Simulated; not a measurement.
Harmonic frequencies (cm⁻¹) at PBE0-D4/def2-TZVP from the program: 96, 109, 195, 209, 238, 302, 307, 320, 441, 505, 521, 566, 619, 620, 712, 714, 732, 831, 846, 926, 3742, 3817, 3819, 3905.

Each molecule was computed in one conformer, which needn't be the lowest.

**Question.** Which molecule is it?
A. `[OH][Mo]([OH])([OH])([F])=[S]`
B. `C[O][Mo](=[O])(=[O])[F]`
C. `[O]=[Mo]([OH])([OH])([OH])[OH]`
D. `[OH][Mo]([OH])([OH])([OH])=[S]`

**Answer.** D.

Wall times of runs on species here: PBE0-D4/def2-TZVP vibrational analysis (4 runs), 67 s to 3.1 min each. They ran on 4 threads of various AMD EPYC and Arm Neoverse processors. Shared hosts; development build.
